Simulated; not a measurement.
The numbers below are computed, except where a source is named.
Ionisation ladder of tungsten, from W66+ to W73+. Each ion is in the ground configuration listed by NIST, and IE = E(next ion) - E(this ion), with E = 0 for the bare nucleus. Level of theory: scalar-relativistic Kohn-Sham, exchange-only LDA, spin-polarised, spherical densities, point nucleus; open shells are filled with parallel spins first (spin-orbit coupling, left out, can overturn this in heavy ions) (a radial shooting solver on a logarithmic mesh with Libxc functionals).

species  configuration  E (hartree)  IE, Delta-SCF (eV)  -e(HOMO) (eV)     HOMO  <r> HOMO (bohr)  IE, NIST (eV)       kind  error (eV)
W66+      [He] 2s2 2p4   -9859.2539             16663.8        16510.7  2p down           0.0673          16252  semi-emp.      +411.8
W67+      [He] 2s2 2p3   -9246.8722             17103.2        16938.7    2p up           0.0668          16588  semi-emp.      +515.2
W68+      [He] 2s2 2p2   -8618.3425             17442.0        17278.6    2p up           0.0664          18476  semi-emp.     -1034.0
W69+      [He] 2s2 2p1   -7977.3612             17774.2        17614.8    2p up           0.0660          18872  semi-emp.     -1097.8
W70+          [He] 2s2   -7324.1716             19380.0        19256.6       2s           0.0744          19362  semi-emp.       +18.0
W71+          [He] 2s1   -6611.9705             19715.1        19589.1    2s up           0.0741        19686.7     theory       +28.4
W72+              [He]   -5887.4521               79393          78891       1s           0.0183        79181.9     theory      +210.8
W73+               1s1   -2969.8239               80813          80306    1s up           0.0181        80755.9     theory       +57.1

Reference values: NIST Atomic Spectra Database (exp. = measured, semi-emp. = semi-empirical, theory = theoretical value adopted there). The ionisation energy per charge of the ion left behind rises most, in proportion, at W72+ ([He]), from 273.82 to 1087.6 eV. Against the entries that are not theoretical the mean signed error is -1.1 % and the largest -5.8 %. Open shells are spherical and high-spin; term and fine-structure splittings are not resolved. Spin-orbit splitting is averaged out at the scalar-relativistic level. Nuclear size, the Breit interaction and QED, all absent here, shift the 1s and 2s values of heavy ions.

Cost: 8 timed runs behind this took 0.02 to 0.07 s of wall time each (median 0.05 s), on one thread (processor not recorded).
